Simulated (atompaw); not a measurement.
# Zr: PAW (atompaw) pseudisation with PBE, scalar-relativistic reference atom.

atompaw 4.2.0.5 input, output lines left out:

```
Zr 40
GGA-PBE scalarrelativistic loggrid 1500 logderivrange -8 5 326
5 5 4 0 0 0
5 0 0
5 1 0
4 2 1
0 0 0
c
c
c
v
v
c
c
v
v
c
v
2
2.20 1.75 2.15 1.85
n
n
y
1.55
n
custom polynom2 7 10 vanderbiltortho sinc
3 0.5 troulliermartins
1.55
2.20
2.20
2.20
2.20
2.20
```

Calculated quality:

| Item | Value |
| --- | --- |
| Cutoffs needed | 18 Ry and 30 Ry (the cutoffs (Ry, on a coarse ladder) from which the occupation-weighted sum of valence levels, in a spherical-Bessel basis at the reference potential, stays within 10 and 1 mRy of its value at 400 Ry) |
| Ghost test | no extra level below or beside the all-electron valence levels (s, p, d, f tested) (spherical-Bessel basis up to 400 Ry, 20 bohr box) |
| Lowest eigenvalue of the overlap operator | 0.54 (s channel) |
| Overlap eigenvalues printed by atompaw (projector basis) | 0.434, 2.15, 2.26, 42.6, 47.8, 259 |
| Share of each valence orbital outside the PAW sphere | 4s 2 %, 5s 80 %, 4p 5 %, 5p 89 %, 4d 26 % |

Generation and tests took about 1.9 s on one core of a shared server CPU.
